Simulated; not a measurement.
[Nb(NH3)(CO)5]- (C5H3NNbO5⁻) was relaxed with r2SCAN-D4 (def2-SVP) in these states: charge -1 singlet, charge -1 triplet. The geometries follow in no particular order.

In the def2 sets Nb takes a core potential; there is no spin–orbit coupling.

A:

```xyz
15

Nb    0.209   -0.106    0.335
N    -1.031    0.492   -1.673
H    -0.417    0.932   -2.365
H    -1.762    1.164   -1.411
H    -1.479   -0.312   -2.118
C     1.266   -0.610    2.047
O     1.863   -0.895    3.010
C    -0.841   -1.932    0.450
O    -1.397   -2.956    0.554
C     1.272    1.714    0.242
O     1.888    2.709    0.234
C    -1.424    0.906    1.344
O    -2.181    1.389    2.102
C     1.585   -0.980   -1.082
O     2.449   -1.516   -1.671
```

B:

```xyz
15

Nb    0.1986   -0.0581    0.2030
N    -1.4743    0.4167   -1.4971
H    -1.2798    1.3091   -1.9485
H    -2.4113    0.4702   -1.1015
H    -1.4857   -0.2982   -2.2226
C     1.6201   -0.4382    1.6229
O     2.4380   -0.6545    2.4377
C     0.3244   -2.0918   -0.3528
O     0.4413   -3.2295   -0.6054
C     0.1678    1.9415    0.8849
O     0.2002    3.0294    1.3176
C    -1.2478   -0.5669    1.6550
O    -1.9883   -0.8656    2.5120
C     1.7822    0.4010   -1.1181
O     2.7147    0.6351   -1.7872
```

Problem. Judge from the bond lengths which geometry belongs to which state (an estimate).

Solution. A is the charge -1 triplet (Nb1–C12 2.169 Å, Nb1–C14 2.160 Å, Nb1–C6 2.074 Å); B is the charge -1 singlet (Nb1–C12 2.112 Å, Nb1–C14 2.113 Å, Nb1–C6 2.045 Å).

At r2SCAN-D4/def2-SVP the highest occupied level of the charge -1 triplet lies above zero (up to 1.16 eV). It is a level of α spin, whose loss leaves a doublet; that state wasn't run at this geometry and level. The electron is either unbound and held by the finite basis, or the level is raised by self-interaction error. At r2SCAN-D4/def2-SVP the highest occupied level of the charge -1 singlet lies above zero (up to 0.01 eV). The electron is either unbound and held by the finite basis, or the level is raised by self-interaction error. The restricted singlet is unstable towards broken spin symmetry in Hartree–Fock (as tested in another run); at r2SCAN-D4/def2-SVP this wasn't settled.

Of two timed runs behind this (r2SCAN-D4/def2-SVP relaxation; inputs of 15 atoms), the shorter took 42 s of wall time and the longer 1.9 min, on 4 threads of Arm Neoverse V1. Launch command: `dft run in.yaml --threads 4 --pin off --events-out ev --progress --plain --max-ram 6963MiB`. The hosts were shared with other jobs. The program was a development build.
